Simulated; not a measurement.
# A barrier at the coupled-cluster level

Start structure (Si$_{4}$H$_{12}$ClOF, closed shell), relaxed at PBE0-D4/def2-TZVP:

```
atom    x (Å)    y (Å)    z (Å)
 Si1  -0.9257  -0.1895  -1.0078
 Si2   0.9223   1.2225  -1.3810
 Si3  -1.9130   0.1587   1.1010
 Si4  -0.3959  -2.4361  -1.4707
  F5  -2.0357   0.2780  -2.1002
  H6   1.5714  -0.0266   1.7441
 Cl7   1.2170  -1.2539   1.3792
  H8   1.2426   1.8803   2.7581
  O9   1.8914   1.5581   2.1248
 H10   2.2214   0.5308  -1.1795
 H11   0.8703   1.7790  -2.7592
 H12   0.8995   2.3934  -0.4449
 H13  -3.2254   0.8306   0.8872
 H14  -2.1345  -1.1083   1.8422
 H15  -1.0804   1.0650   1.9408
 H16  -0.6934  -3.3054  -0.3027
 H17   1.0394  -2.5775  -1.8298
 H18  -1.2262  -2.8776  -2.6248
 H19   1.7550   2.0786   1.3232
```

The step: Si₄H₉F ([F][Si]([SiH3])([SiH3])[SiH3]) + HCl + H₂O → Si₃H₆ClF ([F][Si]([SiH3])([SiH3])[Cl]) + SiH₄ + H₂O; bonds formed: Si1–Cl7, Si2–H8, H6–O9; bonds broken: Si1–Si2, H6–Cl7, H8–O9. Computed with an electronic-structure code (basis: def2-TZVPP and def2-QZVPP); correlated methods freeze the cores. Extrapolation: Hartree–Fock as exp(−7.88 √X), correlation as X^−2.97. Energies below are by CCSD(T) at an estimated basis limit (MP2 extrapolated from triple and quadruple zeta, plus CCSD(T) − MP2 in triple zeta).

(1) What are the electronic barrier and the energy of the step, from the start structure to the end structure? (Judge from chemistry; the value comes from the calculation.)

The T1 diagnostic stays at or below 0.014.

Results:

(1) The calculation gives: Barrier 37.15 kcal/mol; step energy -21.19 kcal/mol (downhill); reverse barrier, their difference, 58.34 kcal/mol. Barrier and step energy count from the start structure, the reverse barrier from the end structure.

The saddle point: One imaginary mode of 1126i cm⁻¹.
```csv
pair,start (Å),saddle (Å),end (Å)
Si1–Cl7,3.38,2.60,2.07
Si2–H8,4.20,1.84,1.48
H6–O9,1.66,1.01,0.96
Si1–Si2,2.36,2.51,4.52
H6–Cl7,1.33,1.92,3.48
H8–O9,0.96,1.32,2.93
```

Zero-point energy (harmonic, PBE0-D4): ZPE is 70.18 kcal/mol at the start and 69.54 kcal/mol at the saddle, so the barrier goes from 37.15 to 36.51 kcal/mol.

Labels in which every atom is bracketed show which atoms are joined, not bond orders.

For scale, one of the runs: CCSD(T)/def2-TZVPP, 440 basis functions, launched by `dft run in.yaml --threads 4 --pin off --events-out ev --progress --plain --max-ram 66560MiB --backend cuda --devices 0, --max-vram 37GiB`. Hardware: 4 CPU threads of an AMD EPYC 7R13 and a share of one NVIDIA H100, shared host. Wall time 46 s; peak host memory 1.8 GiB.
